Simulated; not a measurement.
```yaml
crystal:
  periodic: [false, false, false]
  atoms:
    - {symbol: B, position_ang: [1.157876, 1.458308, -0.067444]}
    - {symbol: N, position_ang: [0.734784, 0.135624, 0.159566]}
    - {symbol: Si, position_ang: [1.315441, -0.811048, 1.511260]}
    - {symbol: Si, position_ang: [-0.428369, -0.562549, -0.963604]}
    - {symbol: C, position_ang: [-2.105503, 0.217379, -0.768673]}
    - {symbol: H, position_ang: [0.728372, 2.056003, -1.018888]}
    - {symbol: H, position_ang: [1.934749, 1.987376, 0.676656]}
    - {symbol: H, position_ang: [2.112509, -1.968619, 1.028134]}
    - {symbol: H, position_ang: [2.148500, 0.053449, 2.379534]}
    - {symbol: H, position_ang: [0.157637, -1.341188, 2.279780]}
    - {symbol: H, position_ang: [0.074202, -0.396316, -2.350828]}
    - {symbol: H, position_ang: [-0.492275, -2.017108, -0.646185]}
    - {symbol: H, position_ang: [-2.481126, 0.081585, 0.248161]}
    - {symbol: H, position_ang: [-2.056635, 1.288676, -0.977123]}
    - {symbol: H, position_ang: [-2.821864, -0.232370, -1.461046]}
basis:
  gaussian: {orbitals: 6-31G}
magnetization: {spin_polarized: true, initial_magnetization: 1}
hamiltonian: {xc: {name: HF}}
correlation: {method: ccsdt}
accuracy: high
```

```sh
$ dft run in.yaml --threads 2 --pin off --events-out ev --progress --plain --max-ram 22528MiB --backend cpu
```

Shortened log:

```
Error: a molecule whose nuclei and cores have a total charge of 56 cannot have a net charge of 0 together with 1 unpaired electrons
```

(1) What is wrong with this run?

Answers

(1) The number of unpaired electrons doesn't fit the electron count. The program refused the input.
